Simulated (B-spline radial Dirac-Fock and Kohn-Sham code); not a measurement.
## X-ray form factors of astatine in several charge states

Level of theory: Dirac-Fock densities; a B-spline atomic structure program.

Configurations: At⁷⁶⁺ [He] 2s2 2p5; At⁷⁸⁺ [He] 2s2 2p3; At⁷⁹⁺ [He] 2s2 2p2. The first column is f₀ of At⁷⁶⁺, the others are differences from it.

| s (Å⁻¹) | At⁷⁶⁺ | Δ At⁷⁸⁺ | Δ At⁷⁹⁺ |
| --- | --- | --- | --- |
| 0 | 9.000 | -2.000 | -3.000 |
| 0.1 | 8.998 | -1.999 | -2.999 |
| 0.2 | 8.991 | -1.998 | -2.996 |
| 0.3 | 8.980 | -1.994 | -2.992 |
| 0.4 | 8.965 | -1.990 | -2.985 |
| 0.5 | 8.945 | -1.985 | -2.977 |
| 0.7 | 8.893 | -1.970 | -2.956 |
| 0.9 | 8.825 | -1.951 | -2.927 |
| 1.1 | 8.740 | -1.927 | -2.892 |
| 1.4 | 8.584 | -1.884 | -2.828 |

Values without a named source are computed, but for edge energies of neutral atoms, which are taken from tables.
